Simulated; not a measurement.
Problem. Charge is removed step by step from the 5p level of neutral tantalum, starting from [Xe] 4f14 5d3 6s2. All-electron calculation, scalar-relativistic Kohn-Sham, PBEsol, spin-unpolarised, spherical densities, finite nucleus; Fermi nuclear charge, rms radius 5.3507 fm. Program: a radial shooting solver on a logarithmic mesh with Libxc functionals. At the starting occupation the eigenvalue is -39.420 eV. Estimate the energy to remove one whole electron from this level, the eigenvalue at the end, and how far E(n) bends from a straight line.

Solution. Delta-SCF 45.020 eV; final eigenvalue -51.111 eV; the deviation from the straight line is -1.465 eV at 0.5 electron removed, the largest on the grid computed. Slater's transition state (half an electron removed) gives 44.969 eV. Integrating minus the eigenvalue over the occupation (Janak's theorem) gives 45.067 eV. In this scalar-relativistic scheme the density is built from large components alone, so the theorem holds only approximately. The mean slope of the eigenvalue, de/dn, is 11.7 eV per electron.

Time and hardware: 11 timed runs behind this took 0.16 to 0.17 s of wall time each (median 0.16 s), on one thread (processor not recorded).
